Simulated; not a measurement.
All-electron atom: Md2+ in [Rn] 5f13.

Calculated with a radial shooting solver on a logarithmic mesh with Libxc functionals: scalar-relativistic Kohn-Sham, PBE, spin-polarised, spherical densities, finite nucleus; open shells are filled with parallel spins first (spin-orbit coupling, left out, can overturn this in heavy ions); Fermi nuclear charge, rms radius 5.89 fm (estimated from 0.836 A^(1/3) + 0.57 fm).

Energy parts (eV):
part                       energy
total                  -968934.83
kinetic                1190471.88
electron-nucleus      -2498718.56
Hartree                 354566.20
exchange-correlation    -15254.35

Orbitals (lengths in bohr, moments of r in powers of bohr; <r^-3> diverges for s and p1/2; r(90%) holds 90 % of the orbital's charge):
| orbital | occ. | eigenvalue (eV) | <r^2> | <r^-3> | r(90%) | <r> |
|---|---|---|---|---|---|---|
| 1s down | 1 | -146224.6 | 0.0001988 | - | 0.0221 | 0.01181 |
| 1s up | 1 | -146224.6 | 0.0001988 | - | 0.0221 | 0.01181 |
| 2s up | 1 | -28384.31 | 0.002931 | - | 0.0777 | 0.04950 |
| 2s down | 1 | -28384.30 | 0.002931 | - | 0.0777 | 0.04950 |
| 2p up | 3 | -22711.89 | 0.002774 | 71460 | 0.0779 | 0.04751 |
| 2p down | 3 | -22711.88 | 0.002774 | 71460 | 0.0779 | 0.04751 |
| 3s up | 1 | -7382.962 | 0.01883 | - | 0.189 | 0.1281 |
| 3s down | 1 | -7382.815 | 0.01883 | - | 0.189 | 0.1281 |
| 3p up | 3 | -5840.968 | 0.02105 | 17990 | 0.202 | 0.1346 |
| 3p down | 3 | -5840.810 | 0.02105 | 17990 | 0.202 | 0.1346 |
| 3d up | 5 | -4691.063 | 0.01770 | 1817 | 0.190 | 0.1231 |
| 3d down | 5 | -4690.938 | 0.01770 | 1817 | 0.190 | 0.1231 |
| 4s up | 1 | -1987.794 | 0.08519 | - | 0.393 | 0.2748 |
| 4s down | 1 | -1987.701 | 0.08519 | - | 0.393 | 0.2748 |
| 4p up | 3 | -1486.079 | 0.1023 | 4968 | 0.433 | 0.3003 |
| 4p down | 3 | -1486.003 | 0.1023 | 4968 | 0.433 | 0.3003 |
| 4d up | 5 | -1047.849 | 0.1105 | 465.5 | 0.457 | 0.3102 |
| 4d down | 5 | -1047.763 | 0.1105 | 465.5 | 0.457 | 0.3102 |
| 4f up | 7 | -607.5316 | 0.1040 | 107.7 | 0.459 | 0.2995 |
| 4f down | 7 | -607.3923 | 0.1040 | 107.7 | 0.459 | 0.2995 |
| 5s up | 1 | -468.6693 | 0.3458 | - | 0.783 | 0.5562 |
| 5s down | 1 | -468.2410 | 0.3456 | - | 0.783 | 0.5560 |
| 5p up | 3 | -307.3889 | 0.4485 | 1292 | 0.897 | 0.6322 |
| 5p down | 3 | -306.8464 | 0.4483 | 1293 | 0.897 | 0.6320 |
| 5d up | 5 | -156.7549 | 0.6045 | 101.8 | 1.06 | 0.7295 |
| 5d down | 5 | -156.1361 | 0.6042 | 101.9 | 1.06 | 0.7294 |
| 6s up | 1 | -76.9635 | 1.687 | - | 1.75 | 1.228 |
| 6s down | 1 | -76.4461 | 1.692 | - | 1.75 | 1.230 |
| 6p up | 3 | -40.3824 | 2.784 | 187.2 | 2.28 | 1.571 |
| 6p down | 3 | -40.0304 | 2.801 | 185.6 | 2.29 | 1.575 |
| 5f up | 7 | -20.6184 | 1.425 | 12.30 | 1.73 | 1.074 |
| 5f down | 6 | -20.0399 | 1.443 | 12.24 | 1.74 | 1.079 |

The highest occupied level is 5f down at -20.040 eV. The spin density at the nucleus is -3.46 e/bohr^3 (1s 0.00, 2s -0.81, 3s -5.83, 4s 5.49, 5s -17.91, 6s 15.61). The density falls to 0.001 e/bohr^3 at r = 3.46 bohr.

Timing: the run behind this took 0.35 s of wall time on one thread (processor not recorded).
